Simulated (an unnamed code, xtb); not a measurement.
CH7MgNSn: which of two structures lies lower

Structure X is a singlet given by its coordinates and structure Y is a singlet given by its coordinates. Both are isolated molecules in the gas phase, relaxed with B3LYP-D3(BJ)/def2-SVP.

X (Å):

```csv
atom,x (Å),y (Å),z (Å)
C,-0.5197,-1.8252,-1.4334
Mg,-2.3139,0.3233,-0.8610
N,-0.4571,1.2104,-0.9865
Sn,0.2158,-0.5580,0.3201
H,-1.4272,-1.5365,-2.0046
H,0.2974,-1.8621,-2.1719
H,-0.6998,-2.8514,-1.0758
H,-1.6207,-0.3841,0.8380
H,0.0613,1.2244,-1.8674
H,-0.2689,2.1134,-0.5459
H,-3.9029,0.3412,-1.4553
```

Close contacts (Å): C1–Sn4 2.29, Mg2–N3 2.06, Mg2–Sn4 2.93, N3–Sn4 2.30, C1–H5 1.11, C1–H6 1.10, C1–H7 1.10, Mg2–H5 2.36, Mg2–H8 1.97, Mg2–H11 1.70, N3–H9 1.02, N3–H10 1.02, Sn4–H8 1.92.

Y (Å):

```yaml
atoms:
  - { symbol: C, position_ang: [-0.7854, -2.3600, -0.0999] }
  - { symbol: Mg, position_ang: [-0.8294, -0.4320, -0.9204] }
  - { symbol: N, position_ang: [-2.0008, 0.9155, -1.9872] }
  - { symbol: Sn, position_ang: [-0.1433, 2.2366, -1.7340] }
  - { symbol: H, position_ang: [0.2005, -2.6118, 0.3285] }
  - { symbol: H, position_ang: [-1.0151, -3.1317, -0.8564] }
  - { symbol: H, position_ang: [-1.5278, -2.4774, 0.7099] }
  - { symbol: H, position_ang: [-2.2268, 0.7687, -2.9728] }
  - { symbol: H, position_ang: [-2.8298, 1.3496, -1.5768] }
  - { symbol: H, position_ang: [-0.2567, 1.4455, -0.0428] }
  - { symbol: H, position_ang: [0.6405, 0.5815, -2.1160] }
```

Close contacts (Å): C1–Mg2 2.10, Mg2–N3 2.08, Mg2–Sn4 2.87, N3–Sn4 2.29, C1–H5 1.10, C1–H6 1.10, C1–H7 1.10, Mg2–H10 2.15, Mg2–H11 2.15, N3–H8 1.02, N3–H9 1.02, Sn4–H10 1.87, Sn4–H11 1.87.

Problem. Estimate which is lower in electronic energy at CCSD(T)/def2-SVP + ΔMP2/def2-TZVPP, and by roughly how much.

Solution. The CCSD(T)/def2-SVP + ΔMP2/def2-TZVPP calculation puts structure Y lower, by 16.7 kJ/mol.

Level by level:

| level | geometry | E(Y) − E(X) (kJ/mol) | departure from the last row (kJ/mol) | job, with rough time for the two |
| --- | --- | --- | --- | --- |
| B3LYP-D3(BJ)/def2-SVP | B3LYP-D3(BJ)/def2-SVP | −16.1 | +0.6 | optimisation, 67 s |
| HF/def2-SVP | B3LYP-D3(BJ)/def2-SVP | −16.7 | 0.0 | part of the CCSD(T) run |
| MP2/def2-SVP | B3LYP-D3(BJ)/def2-SVP | −18.3 | −1.7 | part of the CCSD(T) run |
| CCSD(T)/def2-SVP | B3LYP-D3(BJ)/def2-SVP | −18.8 | −2.2 | single point |
| CCSD(T)/def2-SVP + ΔMP2/def2-TZVPP | B3LYP-D3(BJ)/def2-SVP | −16.7 |  | single point, 48 s |

None of the levels shown reverses the order. The largest departure from CCSD(T)/def2-SVP + ΔMP2/def2-TZVPP is that of CCSD(T)/def2-SVP, 2.2 kJ/mol. Levels run at GFN2-xTB geometries aren't shown. The last row adds to CCSD(T) the change of the MP2 difference between the two basis sets, here +2.2 kJ/mol.

With harmonic frequencies from B3LYP-D3(BJ)/def2-SVP (ideal gas, rigid rotor, one conformer each, 298.15 K, 1 atm): on the last row, ΔE + ΔZPE = −16.8 kJ/mol. A mode under 50 cm⁻¹ makes harmonic enthalpies and free energies unreliable, so none is given.

The correlated steps freeze 7 core orbitals; the filled d shell of Sn is correlated; the last core shell of Mg is correlated, in a basis made for valence electrons. Atoms past krypton carry core potentials in the def2 sets and no spin–orbit term is included. Codes used: unnamed code; the last row on 2 threads of Arm Neoverse V1 on a shared host.
